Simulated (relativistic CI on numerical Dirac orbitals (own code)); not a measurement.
# Fl73+: q coefficients and field-shift factors

Method of calculation: Dirac-Coulomb-Breit CI, KLI orbitals optimised for each configuration, derivatives by finite differences, unscaled Slater integrals, QED left out (own radial code, finite nucleus).

Configuration list (outside the closed core [Ar] 3d10): 4s²4p⁶4d⁵, 4s²4p⁶4d⁴4f, 4s²4p⁴4d⁷, 4s4p⁶4d⁶, 4s²4p⁶4d⁴5s, 4p⁶4d⁷, 4s²4p⁶4d³5s², 4p⁶4d⁵5s². Levels of other configurations are missing.

With x = (α/α₀)² − 1 an excitation energy changes as ω = ω₀ + qx; K = 2q/ω₀ is the relative enhancement. Terms are leading LS components, so labels can repeat. The field-shift factor is F = δν/δ⟨r²⟩ for the transition from the lowest level.

Lowest level 4s²4p⁶4d⁵ ²D5/2.

```
           Level  ω₀ (cm⁻¹)   q (cm⁻¹)     K  F (GHz/fm²)
 4s²4p⁶4d⁵ ⁶S5/2    1299477  1.453e+06  2.24          485
 4s²4p⁶4d⁵ ⁴G7/2    1366132  1.447e+06  2.12          487
 4s²4p⁶4d⁵ ⁴D3/2    1375785  1.453e+06  2.11          482
4s²4p⁶4d⁵ ²H11/2    1379353  1.438e+06  2.09          496
 4s²4p⁶4d⁵ ²G9/2    1412510  1.446e+06  2.05          491
 4s²4p⁶4d⁵ ²D5/2    1435643  1.452e+06  2.02          489
 4s²4p⁶4d⁵ ²F7/2    1458696   1.45e+06  1.99          487
 4s²4p⁶4d⁵ ²S1/2    1468119  1.464e+06  1.99          483
 4s²4p⁶4d⁵ ²D3/2    1573579  1.464e+06  1.86          501
 4s²4p⁶4d⁵ ⁶S5/2    2654089  2.905e+06  2.19          964
 4s²4p⁶4d⁵ ⁴D7/2    2712395  2.903e+06  2.14          966
4s²4p⁶4d⁵ ⁴G11/2    2719529  2.893e+06  2.13          979
 4s²4p⁶4d⁵ ⁴G9/2    2728640  2.898e+06  2.12          970
```

At this charge energies of transitions that change n are usually good to better than 1 %, and those within a shell (Δn = 0) to a few per cent.
